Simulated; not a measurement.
Calculated with an electronic-structure code (gas phase, PBE0-D4/def2-TZVP geometries, no zero-point term in ΔE). CCSD(T)/CBS is the MP2 limit (def2-TZVPP, def2-QZVPP) plus CCSD(T) − MP2 in def2-TZVPP, frozen cores. This one scheme is used for every species. DFT in def2-TZVPP. B3LYP here is the variant with VWN-RPA as its local correlation; programs differ in this. One conformer a species, not always the lowest.

Reaction (redistribution): trichlorosilane + `C=C[SiH2]S[SiH](F)F` → `C=C[SiH2]S[SiH](Cl)Cl` + `F[SiH](F)Cl`

```csv
level,ΔE (kJ/mol)
PBE-D4,-7.0
r2SCAN-D4,-5.8
B3LYP-D4,-7.8
MP2/def2-TZVPP,-11.5
SCS-MP2/def2-TZVPP,-9.1
CCSD(T)/def2-TZVPP,-8.5
HF/def2-QZVPP,-1.4
SCS-MP2/def2-QZVPP,-9.1
```

What does CCSD(T)/CBS give? (Best estimate.)

The calculation gave: -8.5 kJ/mol. The listed levels differ from it by 1.5, 2.7, 0.7, -3.0, -0.6, 0.0, 7.1, -0.6 kJ/mol.

Largest T1 diagnostic among the species: 0.012.

In def2-TZVPP, CCSD(T) changes the Hartree–Fock value by −7.2 kJ/mol (the triples alone add −1.4 kJ/mol) and MP2 changes it by −10.1 kJ/mol. The D4 term adds −6.7 kJ/mol with B3LYP and −4.2 kJ/mol with PBE0; it sums over pairs of atoms, weighted by their polarisabilities, and B3LYP, whose exchange is more repulsive, gets the larger term.

CCSD(T)/CBS has its own doubt, a few kJ/mol and more with outer-core shells, so smaller differences from it don't rank the levels.

Wall times of runs on species here (5 to 13 atoms): PBE-D4/def2-TZVPP single point (4 runs), 1.1 to 3.4 s each on 2 to 4 threads, plus one NVIDIA H100 GPU for 2 of the runs; PBE0-D4/def2-TZVP vibrational analysis (2 runs), 30 to 52 s each on 2 to 4 threads. They ran on AMD EPYC 7R13 or Arm Neoverse V2 (where recorded). Some hosts and some GPUs were shared with other jobs. The program was a development build.
